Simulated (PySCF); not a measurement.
Compound: C6H6FN.
SMILES: `Nc1cccc(F)c1`

Computed with PySCF at CAM-B3LYP/def2-SVPD, non-relativistic, on one gas-phase PBE0-D3(BJ)/def2-SVP geometry that isn't relaxed in the solvent. The solvent is an IEF-PCM continuum (Bondi radii, 1.10 Å for H, scaled by 1.2), and excitations are vertical TDDFT with non-equilibrium linear response and a frozen core. Specific hydrogen bonds and non-electrostatic terms are outside this model.

Gas-phase singlets (H = HOMO, L = LUMO):

```csv
state,E (eV),λ (nm),f,leading configurations
S1,4.960,250,0.037,"H→L 80%, H-1→L+1 10%"
S2,5.638,220,0.084,"H→L+1 79%, H-1→L 9%"
S3,5.804,214,0.053,"H→L+2 84%, H-1→L 9%"
S4,6.509,190,0.029,"H→L+3 70%, H-1→L+1 9%"
S5,6.620,187,0.283,"H-1→L 47%, H→L+3 14%"
```

Question: What are the lowest 5 singlets in chloroform (ε = 4.711)?

Answer: 
```tsv
state	E (eV)	λ (nm)	f	leading configurations	change by rank (eV)
S1	4.903	253	0.060	H→L 84%, H-1→L+1 10%	-0.057
S2	5.587	222	0.236	H→L+1 83%, H-1→L 12%	-0.051
S3	5.946	209	0.003	H→L+2 91%	+0.142
S4	6.496	191	0.466	H-1→L 66%, H-1→L+1 15%	-0.013
S5	6.646	187	0.016	H→L+3 47%, H→L+4 34%	+0.026
```

Question: How does the list change in acetonitrile (ε = 35.69)?

Answer: 
| state | E (eV) | λ (nm) | f | leading configurations | change by rank (eV) |
| --- | --- | --- | --- | --- | --- |
| S1 | 4.898 | 253 | 0.056 | H→L 85%, H-1→L+1 11% | -0.062 |
| S2 | 5.595 | 222 | 0.230 | H→L+1 82%, H-1→L 12% | -0.043 |
| S3 | 5.996 | 207 | 0.002 | H→L+2 88% | +0.192 |
| S4 | 6.532 | 190 | 0.438 | H-1→L 64%, H-1→L+1 17% | +0.023 |
| S5 | 6.670 | 186 | 0.004 | H→L+4 58%, H→L+3 23% | +0.050 |

Question: The ground-state energy changes by -0.281 eV from gas to acetonitrile. By how much does the total energy of gas-phase S1 change?

Answer: E(S1) = E(S0) + excitation energy, so it changes by -0.281 − 0.062 = -0.343 eV: it is lowered more than the ground state, which is what a red shift means. This is the vertical state, with the slow part of the continuum still set for S0.

Question: How do the frontier levels move from gas to acetonitrile?

Answer: 
```csv
orbital,gas (eV),solvent (eV),change (eV)
LUMO+2,1.38,1.66,+0.28
LUMO+1,1.18,1.23,+0.05
LUMO,0.82,0.83,+0.01
HOMO,-7.36,-7.30,+0.06
HOMO-1,-8.43,-8.48,-0.05
HOMO-2,-10.50,-10.46,+0.04
HOMO-3,-11.46,-11.41,+0.05
```

The HOMO–LUMO gap goes from 8.19 to 8.12 eV. Rows go by rank; for LUMO+1 and LUMO+2 the atom shares or the degeneracy differ between the runs, so the row needn't follow one orbital.

Conformer computed: `[NH2:1][c:2]1[cH:3][cH:4][cH:5][c:6]([F:7])[cH:8]1`: H–N1–C2–C3 21°, H–N1–C2–C3 161°.

Run times: 3 timed runs behind this (TDDFT CAM-B3LYP/def2-SVPD; inputs of 14 atoms) took 47 s to 2.1 min of wall time each, on one thread (processor not recorded).
